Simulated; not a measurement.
Ideal-gas functions of `[AlH2][N]1[SiH2]C1=[Se]` at 500 K and 1 bar, from a frequency run at PBE0-D4/def2-TZVP.

Molar mass 164.08 g/mol, point group Cs (symmetry number 1), electronic degeneracy 1, moments of inertia 191.544, 416.231, 601.595 u Å². Harmonic wavenumbers (cm⁻¹, unscaled): 56, 87, 140, 250, 305, 410, 465, 574, 580, 601, 627, 647, 757, 819, 954, 1053, 1367, 1954, 1987, 2251, 2276.

Use S(trans) = R[1.5 ln M + 2.5 ln T − 1.1517]; rotational temperatures θ = 24.2544 K / I; S(rot) = R[ln(√π/σ · √(T³/θAθBθC)) + 1.5]; for each mode x = 1.438777 ν̃/T, S = R[x/(eˣ − 1) − ln(1 − e⁻ˣ)] and H = RT x/(eˣ − 1); 1 cm⁻¹ = 0.0119627 kJ/mol; R = 8.31446 J/(mol·K).

Problem. By hand: the entropy, in J/(mol·K).

Solution. Translation 183.2. Rotation: θ = 0.1266, 0.0583, 0.0403 K, giving 128.5. Vibration, mode by mode: 23.50, 19.85, 15.93, 11.23, 9.66, 7.41, 6.49, 5.03, 4.96, 4.72, 4.45, 4.25, 3.31, 2.88, 2.12, 1.69, 0.82, 0.20, 0.18, 0.10, 0.09, in all 128.9. Electronic 0.0. Sum 440.6 J/(mol·K).

Problem. By hand: H − E and G − E in kJ/mol, counted from the electronic energy.

Solution. Zero-point energy ½ × 18160 × 0.0119627 = 108.6; thermal vibration 32.3; translation, rotation and pV give 4 RT = 16.6. H − E = 157.5 kJ/mol, and G − E = 157.5 − 500 × 440.6/1000 = -62.8 kJ/mol.

Vibration gives 29 % of the entropy, 59.3 J/(mol·K) of it from the modes under 150 cm⁻¹: soft modes count most, and the harmonic formula is weakest for them.

Wall times of runs on this molecule (9 atoms): PBE0-D4/def2-TZVP relaxation, 56 s; PBE0-D4/def2-TZVP vibrational analysis, 3.1 min. They ran on 4 threads of Arm Neoverse V1. The hosts were shared with other jobs. The program was a development build.
